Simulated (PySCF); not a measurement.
# Two-component Hartree-Fock for Ds⁹¹⁺ (darmstadtium, charge +91)

Start: [Ar] 3d1; 3d5/2 filled at m_j = +5/2. Calculated with PySCF 2.14 in an uncontracted even-tempered set (14 s from 43 bohr⁻², ratio 2.8; 13 p from 55 bohr⁻², ratio 2.8; 8 d from 55 bohr⁻², ratio 2.8; 3 f from 170 bohr⁻², ratio 3): generalised Hartree-Fock with the X2C-1e Hamiltonian and a Gaussian nucleus; one run each with spin-orbit coupling (SO) screened by Boettger's factors, then bare. This is a chosen level, not necessarily the ground level.

```csv
spinor shell,electrons,"ε, screened SO (eV)","ε, bare SO (eV)",weight of nominal j (bare SO),"rms radius, bare SO (bohr)"
1s1/2,2,-191806.9,-191795.4,1.000,0.0112
2s1/2,2,-45755.2,-45752.2,1.000,0.0456
2p1/2,2,-44756.5,-44981.4,1.000,0.0371
2p3/2,4,-34888.4,-34851.2,1.000,0.0493
3s1/2,2,-17712.5,-17711.6,1.000,0.114
3p1/2,2,-17297.5,-17355.2,1.000,0.106
3p3/2,4,-14641.9,-14631.4,1.000,0.128
3d5/2,1,-13732.6,-13714.4,1.000,0.112
```

```csv
quantity,screened SO,bare SO
E (hartree),-33605.28830,-33618.93376
M_J,5/2,5/2
⟨J²⟩,8.750,8.750
⟨L²⟩,6.399,6.417
⟨S²⟩,1.149,1.167
```

Each row is a mean over spinors that exchange with the open shell spreads, by up to 43.066 eV (3p3/2).

Breit and QED terms are absent; they matter most for the inner s and p1/2 levels.

Densities and radii are taken from the X2C orbitals without a picture-change correction, which distorts them close to the nucleus.

Timing: two timed runs behind this took 10 s of wall time each, on one thread of AMD EPYC 7R43. The hosts were shared with other jobs. Work shared with other runs, such as the integrals, isn't counted.
